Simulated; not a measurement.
Isolated molecules relaxed with PBE0-D4/def2-TZVP; ΔE leaves out vibrations. CBS: MP2 limit from def2 TZ/QZ plus the TZ coupled-cluster correction, frozen cores. Scalar relativity is left out up to krypton.

Reaction (redistribution): `BN1[SiH2]C1F` + `C[N](C)[ZnH]` → `B[N](C)[ZnH]` + `CN1[SiH2]C1F`

`BN1[SiH2]C1F`:

Z-matrix (Å, degrees):
```
Si
N 1 1.724
C 1 1.853 2 47.5
H 1 1.479 2 118.0 3 -110.4
H 1 1.477 2 117.7 3 105.9
B 2 1.397 1 156.2 3 177.3
F 3 1.370 1 120.1 2 103.1
H 3 1.089 1 126.2 2 -103.0
H 6 1.197 2 118.7 1 2.7
H 6 1.197 2 119.2 1 -176.9
```

`C[N](C)[ZnH]`:

Cartesian coordinates in Å:
```
C -0.875 0.174 0.971
N 0.187 -0.140 0.055
C -0.001 0.480 -1.228
Zn 1.603 -1.196 0.471
H -0.720 -0.303 1.942
H -0.957 1.259 1.150
H -1.856 -0.161 0.595
H -0.043 1.579 -1.152
H 0.813 0.233 -1.915
H -0.941 0.159 -1.707
H 2.790 -2.081 0.819
```

`B[N](C)[ZnH]`:

```xyz
10

B    -1.146   -0.711   -0.343
N    -0.053    0.058    0.019
C     1.312   -0.412   -0.069
Zn   -0.669    1.703    0.599
H    -2.249   -0.218   -0.229
H    -1.029   -1.834   -0.760
H     1.335   -1.434   -0.460
H     1.912    0.217   -0.734
H     1.802   -0.413    0.909
H    -1.215    3.043    1.068
```

`CN1[SiH2]C1F`:

Cartesian coordinates in Å:
```
C -0.339 0.217 1.520
N 0.027 -0.133 0.178
Si -0.114 -0.988 -1.273
C 0.523 0.698 -0.845
F 1.883 0.981 -0.780
H 0.544 0.456 2.120
H -0.852 -0.622 1.991
H -1.011 1.084 1.537
H -1.452 -1.193 -1.887
H 0.782 -2.142 -1.519
H 0.007 1.642 -1.041
```

```json
{"level": "CCSD(T)/def2-TZVPP", "ΔE (kJ/mol)": "-39.1"}
{"level": "MP2/def2-QZVPP", "ΔE (kJ/mol)": "-38.3"}
```

(1) What does CCSD(T)/CBS give? (Estimate.)

Largest T1 diagnostic among the species: 0.016.

Answers

(1) The calculation gave: -38.0 kJ/mol. The listed levels differ from it by -1.1, -0.3 kJ/mol.

In def2-TZVPP, CCSD(T) changes the Hartree–Fock value by −6.4 kJ/mol (the triples alone add −1.3 kJ/mol) and MP2 by −6.2 kJ/mol.

Wall-clock times of runs on species here (10 to 11 atoms): PBE0-D4/def2-TZVPP single point (4 runs), 2.2 to 2.9 s each; MP2/def2-QZVPP single point (2 runs), 17 to 23 s each; PBE0-D4/def2-TZVP relaxation (4 runs), 17 to 57 s each; PBE0-D4/def2-TZVP vibrational analysis, 2 min; CCSD(T)/def2-TZVPP single point (2 runs), 92 s to 2.8 min each. They ran on 4 threads of various AMD EPYC and Arm Neoverse processors. The hosts were shared, and the program was a development build.
